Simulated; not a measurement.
## Energy profile

The step: SiF₄ ([F][Si]([F])([F])[F]) + CH₃ → SiF₃ ([F][Si]([F])[F]) + CH₃F ([CH3][F]); bonds formed: F1–C6; bonds broken: F1–Si2 (atoms numbered as in the saddle structure below).

F1  (0.790, 0.049, 0.014)
Si2  (-0.049, -1.091, -1.150)
F3  (0.051, -2.188, -2.308)
F4  (-0.900, -1.803, -0.011)
F5  (-0.978, 0.043, -1.766)
C6  (0.316, 1.142, 1.191)
H7  (-0.284, 1.837, 0.619)
H8  (-0.223, 0.505, 1.880)
H9  (1.275, 1.508, 1.531)
(Å)

Electronic energies by CCSD(T) at an estimated basis limit (MP2 extrapolated from triple and quadruple zeta, plus CCSD(T) − MP2 in triple zeta), on PBE0-D4/def2-TZVP structures; CH₃F₄Si, doublet; no counterpoise correction; spin–orbit coupling, which lowers free halogen atoms and radicals such as OH and SH, is left out. Basis: def2-TZVPP and def2-QZVPP; cores frozen in the correlated methods; orbitals are unrestricted. Extrapolation: Hartree–Fock as exp(−7.88 √X), correlation as X^−2.97.

**Question.** Give the profile in eV, counted from the separated reactants. (To be estimated.)

**Answer.** The calculation gives:
```csv
point,eV
"separated: SiF₄ (linked as [F][Si]([F])([F])[F]; F1, Si2, F3, F4, F5; singlet) + CH₃ (C6, H7, H8, H9; doublet)",0.000
start structure,-0.057
saddle,3.022
end structure,2.142
"separated: CH₃F (linked as [CH3][F]; F1, C6, H7, H8, H9; singlet) + SiF₃ (linked as [F][Si]([F])[F]; Si2, F3, F4, F5; doublet)",2.296
```

No T1 diagnostic of these runs exceeds 0.025. ⟨S²⟩ of the unrestricted Hartree–Fock references: 0.75 to 0.77 (a pure state has 0.75).

Radical steps of this kind take place in plasma deposition and etching.

For scale, one of the runs: CCSD(T)/def2-TZVPP, 239 basis functions, launched by `dft run in.yaml --threads 4 --pin off --events-out ev --progress --plain --max-ram 46080MiB --backend cuda --devices 0, --max-vram 37GiB`. Time: 10 s of wall clock on 4 CPU threads of an AMD EPYC 7R13 and a share of one NVIDIA H100; the host was shared. Peak host memory: 0.85 GiB.
